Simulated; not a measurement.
The numbers below are computed, except where a source is named.
Species: Rn2+. Configuration: [Hg] 6p4 (the NIST ground configuration).

Code: a radial shooting solver on a logarithmic mesh with Libxc functionals. Model: scalar-relativistic Kohn-Sham, PBE, spin-polarised, spherical densities, finite nucleus; open shells are filled with parallel spins first (spin-orbit coupling, left out, can overturn this in heavy ions); Fermi nuclear charge, rms radius 5.6915 fm.

Energy parts (eV):
| part | energy |
|---|---|
| total | -640725.58 |
| kinetic | 734180.21 |
| electron-nucleus | -1605407.90 |
| Hartree | 241899.00 |
| exchange-correlation | -11396.89 |

Orbitals (lengths in bohr, moments of r in powers of bohr):
orbital  occ.  eigenvalue (eV)      <r^2>       <r^4>   <1/r>
1s up       1        -98572.02  0.0003153   2.784e-07   109.2
1s down     1        -98571.97  0.0003153   2.784e-07   109.2
2s up       1        -17968.00   0.004753  0.00003936   25.70
2s down     1        -17967.98   0.004753  0.00003936   25.70
2p up       3        -15245.97   0.004119  0.00003376   22.18
2p down     3        -15245.93   0.004119  0.00003376   22.18
3s up       1        -4421.965    0.03048    0.001400   9.515
3s down     1        -4421.935    0.03048    0.001400   9.515
3p up       3        -3651.831    0.03196    0.001599   8.506
3p down     3        -3651.797    0.03196    0.001599   8.506
3d up       5        -2912.160    0.02651    0.001228   7.949
3d down     5        -2912.128    0.02651    0.001228   7.949
4s up       1        -1069.365     0.1435     0.02956   4.123
4s down     1        -1069.315     0.1435     0.02956   4.123
4p up       3        -817.0841     0.1654     0.04010   3.680
4p down     3        -817.0309     0.1654     0.04010   3.680
4d up       5        -539.3697     0.1832     0.05225   3.318
4d down     5        -539.3100     0.1832     0.05224   3.318
4f up       7        -236.6962     0.1962     0.07188   2.951
4f down     7        -236.6301     0.1962     0.07184   2.951
5s up       1        -221.3770     0.6612      0.6203   1.791
5s down     1        -221.2345     0.6612      0.6198   1.790
5p up       3        -147.7188     0.8518       1.056   1.544
5p down     3        -147.5797     0.8506       1.051   1.544
5d up       5         -66.1607      1.322       2.768   1.222
5d down     5         -65.8755      1.308       2.697   1.227
6s up       1         -41.0800      3.665       19.46  0.7137
6s down     1         -39.7406      3.631       19.23  0.7202
6p up       3         -25.6185      5.624       46.94  0.5669
6p down     1         -24.0976      5.711       49.07  0.5657
7s up       0         -11.9138      19.18       515.5  0.3051
7s down     0         -11.3058      19.95       560.1  0.2978
6d up       0         -11.0936      13.29       273.8  0.3656
6d down     0         -10.0825      14.52       330.5  0.3483

The highest occupied level is 6p down at -24.098 eV. The electron density at the nucleus is 4.094e+06 e/bohr^3 (large components only). Spin moment in Bohr magnetons: 2.

Time and hardware: the calculation behind this took 0.33 s (wall time) on one thread (processor not recorded).
